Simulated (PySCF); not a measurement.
**Telling isomers of C8H11FNP apart by NMR**

PySCF 2.14 calculation with GIAO PBE0/pcSseg-1 shieldings and geometry from GFN2-xTB; non-relativistic Hamiltonian, one conformer, no solvent model, fast rotation and ring inversion assumed for equivalent nuclei.

Referencing at the same level of theory: $^{1}$H and $^{13}$C vs TMS. Splittings of carbon signals by F and P are missing where no couplings were computed. Where no couplings were computed, multiplicities follow the n + 1 count of equivalent neighbours, and m marks all less simple cases (inequivalent or close neighbours, rings, F or P nearby). Shifts are as computed. Against solution values, carbons near 30 ppm lie about +3 ppm off and those near 130 ppm about +5 ppm. Of 1211 compounds with measured shifts, 218 miss one by over three times the rms of a fit or turn the order of signals round; such compounds aren't used in these exercises.

(1) Tabulate the signals of `CC(C)(C)c1cc(F)pcn1`, `C=C(C)[P@]1(=NC)C=CC=C1F` and their relative energies.

(2) What is the quickest way to tell CC(C)(C)c1cc(F)pcn1 from C=C(C)[P@]1(=NC)C=CC=C1F?

Results:

(1) 
```json
{"SMILES": "CC(C)(C)c1cc(F)pcn1", "carbon types": "3×C 2×CH 3×CH3", "δC": "218.4, 191.3, 179.4, 116.2, 41.5, 32.2", "δH": "10.51 (m, 1H), 7.64 (m, 1H), 1.42 (s, 9H)", "E rel. (kcal/mol)": "0.0"}
{"SMILES": "C=C(C)[P@]1(=NC)C=CC=C1F", "carbon types": "2×C 3×CH 1×CH2 2×CH3", "δC": "184.0, 146.3, 143.8, 137.7, 126.4, 121.9, 32.9, 21.4", "δH": "6.85 (m, 1H), 6.46 (m, 1H), 6.34 (m, 1H), 6.18 (m, 1H), 5.52 (m, 1H), 3.20 (m, 3H), 1.88 (m, 3H)", "E rel. (kcal/mol)": "60.1"}
```

Energies are electronic energies at PBE0/pcSseg-1 on these geometries, without zero-point or thermal terms, each for the one conformer computed, which needn't be the lowest.

(2) Count the carbon signals: 6 against 8. The first has a quaternary sp3 carbon on an aromatic ring (C) at 41.5 ppm, the second a terminal =CH2 carbon at 137.7 ppm. Their most deshielded carbons lie at 218.4 and 184.0 ppm. In the proton spectra the most deshielded non-exchanging signals are 10.51 (m, 1H) and 6.85 (m, 1H).

Timing: of two timed runs behind this (PBE0/pcSseg-1 NMR shielding; inputs of 22 atoms), the shorter needed 2.6 min of wall time and the longer 3.9 min, on one thread (processor not recorded).
